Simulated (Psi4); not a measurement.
Input for Psi4, for an anion with one methyl C–H bond stretched far beyond its equilibrium length:
```
memory 2 GB

molecule {
-1 1
C    -0.02689703    0.01898413    2.00101260
C    -0.00904766   -0.04049079    0.66114669
C     0.00789498   -0.42450959   -0.53346907
C     0.02444904    0.23607485   -1.86598431
H    -0.95631018    0.02398960    2.57125672
H     0.88696065    0.03044252    2.59575182
H    -0.01375398    1.34661131   -1.85047335
H     0.93433358   -0.04072948   -2.41968026
H    -1.34207098   -0.30270958   -2.83735423
}

set {
  basis 3-21g
}

energy('blyp')
print_variables()
```

Question: What does this run give for the number of basis functions, total energy, nuclear repulsion energy?

Answer: 
| Property | Value |
|---|---|
| number of basis functions | 46 |
| total energy | -154.3125 Eh |
| nuclear repulsion energy | 92.5015 Eh |

The total energy is that of the stretched geometry in a spin-restricted run, not of the anion at equilibrium. A gas-phase anion may not be bound at this level; its values then depend on the basis.
